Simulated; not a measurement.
Neutral copernicium, 112 electrons, occupied as [Rn] 5f14 6d8 7s2 6f2 (a chosen configuration; the ground configuration is not known).

Calculated with a radial shooting solver on a logarithmic mesh with Libxc functionals: non-relativistic Kohn-Sham, r2SCAN, spin-polarised, spherical densities, point nucleus; open shells are filled with parallel spins first (spin-orbit coupling, left out, can overturn this in heavy ions); meta-GGA in the generalised Kohn-Sham scheme; relativity is left out, which matters for an element this heavy.

Energy parts (eV):
total: -1114090.70
kinetic: 1113910.22
electron-nucleus: -2638757.78
Hartree: 427091.70
exchange-correlation: -16334.84

Orbitals (lengths in bohr, moments of r in powers of bohr; <r^-3> diverges for s and p1/2; r(max) is where P^2 peaks):
orbital	occ.	eigenvalue (eV)	r(max)	<r^-3>
1s down	1	-151279.2	0.008960	-
1s up	1	-151279.2	0.008960	-
2s up	1	-27367.14	0.04821	-
2s down	1	-27366.96	0.04821	-
2p up	3	-26640.45	0.03724	51960
2p down	3	-26640.32	0.03724	51960
3s up	1	-7399.390	0.1287	-
3s down	1	-7399.345	0.1287	-
3p up	3	-7029.200	0.1201	12270
3p down	3	-7029.159	0.1201	12270
3d up	5	-6337.746	0.09298	2277
3d down	5	-6337.652	0.09298	2276
4s up	1	-2105.258	0.2735	-
4s down	1	-2105.218	0.2736	-
4p up	3	-1922.185	0.2690	3496
4p down	3	-1922.126	0.2690	3495
4d up	5	-1578.405	0.2550	610.1
4d down	5	-1578.304	0.2550	610.1
4f up	7	-1095.259	0.2092	172.9
4f down	7	-1095.152	0.2093	172.9
5s up	1	-530.7335	0.5356	-
5s down	1	-530.5465	0.5356	-
5p up	3	-450.0039	0.5436	974.3
5p down	3	-449.8200	0.5437	973.6
5d up	5	-303.3051	0.5604	152.9
5d down	5	-303.1094	0.5605	152.9
5f up	7	-115.8226	0.5948	33.07
5f down	7	-115.5349	0.5948	33.13
6s up	1	-98.9993	1.080	-
6s down	1	-97.6114	1.078	-
6p up	3	-72.0984	1.145	189.4
6p down	3	-70.5783	1.142	191.7
6d up	5	-29.3344	1.341	20.64
6d down	3	-27.7029	1.338	20.68
7s up	1	-14.9237	2.491	-
7s down	1	-14.5034	2.533	-
6f up	2	-0.5454	8.608	0.03496

The highest occupied level is 6f up at -0.545 eV. The density falls to 0.001 e/bohr^3 at r = 4.51 bohr. Spin moment in Bohr magnetons: 4. The electron density at the nucleus is 1.021e+06 e/bohr^3. Summed over all electrons, <r^2> = 307.7 bohr^2, which gives a Langevin (diamagnetic) susceptibility term of -244 x 10^-6 cm^3/mol.

The run behind this took 0.32 s of wall time on one thread (processor not recorded).
